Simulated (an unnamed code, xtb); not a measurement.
# Two isomers of C3H5AlCl2

Structure I is `C/C=[CH]\[Al]([Cl])[Cl]`, a singlet and structure II is `C/C=[CH]/[Al]([Cl])[Cl]`, a singlet. Both are isolated molecules in the gas phase, relaxed with PBE0-D4/def2-SVP; the shapes shown needn't be the lowest conformers.

I (Å):

```csv
atom,x (Å),y (Å),z (Å)
C,-0.6241,0.1101,-0.3914
C,-1.8573,0.5552,0.3166
C,-2.0202,0.7622,1.6380
Al,-0.7499,0.5625,3.0638
Cl,1.2528,-0.0385,2.8373
Cl,-1.3593,0.9644,5.0314
H,-0.8181,-0.8213,-0.9497
H,-0.3242,0.8585,-1.1445
H,0.2229,-0.0597,0.2876
H,-2.7216,0.7284,-0.3427
H,-3.0215,1.0919,1.9501
```

II (Å):

```xyz
11

C    -0.6076    1.6654    1.4803
C    -1.1412    0.7430    0.4381
C    -0.8527   -0.5673    0.3146
Al   -1.6298   -1.6092   -1.0898
Cl   -2.9466   -0.6929   -2.4468
Cl   -1.2404   -3.6518   -1.3556
H    -0.0716    2.5093    1.0142
H    -1.4317    2.1106    2.0631
H     0.0762    1.1541    2.1727
H    -1.8323    1.2052   -0.2827
H    -0.1599   -1.0049    1.0472
```

Estimate which is lower in electronic energy at CCSD(T)/def2-SVP + ΔMP2/def2-TZVPP, and by roughly how much.

CCSD(T)/def2-SVP + ΔMP2/def2-TZVPP gives E(II) − E(I) = −1.64 kcal/mol, slightly favouring structure II, which is too small a margin to settle the true order.

The same difference at several levels:

```json
{"level": "GFN2-xTB", "geometry": "GFN2-xTB", "E(II) − E(I) (kcal/mol)": "−1.90", "departure from the last row (kcal/mol)": "−0.27", "job, with rough time for the two": "optimisation"}
{"level": "HF/STO-3G", "geometry": "GFN2-xTB", "E(II) − E(I) (kcal/mol)": "−3.26", "departure from the last row (kcal/mol)": "−1.62", "job, with rough time for the two": "single point, 0.5 s"}
{"level": "r2SCAN-D4/def2-SVP", "geometry": "GFN2-xTB", "E(II) − E(I) (kcal/mol)": "−3.35", "departure from the last row (kcal/mol)": "−1.71", "job, with rough time for the two": "single point, 6.1 s"}
{"level": "PBE0-D4/def2-SVP", "geometry": "PBE0-D4/def2-SVP", "E(II) − E(I) (kcal/mol)": "−0.90", "departure from the last row (kcal/mol)": "+0.74", "job, with rough time for the two": "optimisation, 1.7 min"}
{"level": "HF/def2-SVP", "geometry": "PBE0-D4/def2-SVP", "E(II) − E(I) (kcal/mol)": "−2.15", "departure from the last row (kcal/mol)": "−0.52", "job, with rough time for the two": "part of the CCSD(T) run"}
{"level": "MP2/def2-SVP", "geometry": "PBE0-D4/def2-SVP", "E(II) − E(I) (kcal/mol)": "−1.72", "departure from the last row (kcal/mol)": "−0.08", "job, with rough time for the two": "part of the CCSD(T) run"}
{"level": "CCSD(T)/def2-SVP", "geometry": "PBE0-D4/def2-SVP", "E(II) − E(I) (kcal/mol)": "−1.60", "departure from the last row (kcal/mol)": "+0.04", "job, with rough time for the two": "single point"}
{"level": "CCSD(T)/def2-SVP + ΔMP2/def2-TZVPP", "geometry": "PBE0-D4/def2-SVP", "E(II) − E(I) (kcal/mol)": "−1.64", "departure from the last row (kcal/mol)": "", "job, with rough time for the two": "single point, 49 s"}
```

As drawn, both hold the same kinds of bond in the same numbers.

The largest departure from CCSD(T)/def2-SVP + ΔMP2/def2-TZVPP is that of r2SCAN-D4/def2-SVP, 1.71 kcal/mol. The last row adds to CCSD(T) the change of the MP2 difference between the two basis sets, here −0.04 kcal/mol.

With thermal terms from frequencies at re-optimised GFN2-xTB minima (ideal gas, soft modes damped towards free rotors, one conformer each, 298.15 K, 1 atm): the zero-point term adds 0.00 kcal/mol; ΔH is −1.55 and ΔG −1.94 kcal/mol.

The correlated steps freeze 18 core orbitals. Programs: unnamed code, xtb 6.7.1; the last row on 2 threads of Arm Neoverse V1 on a shared host.
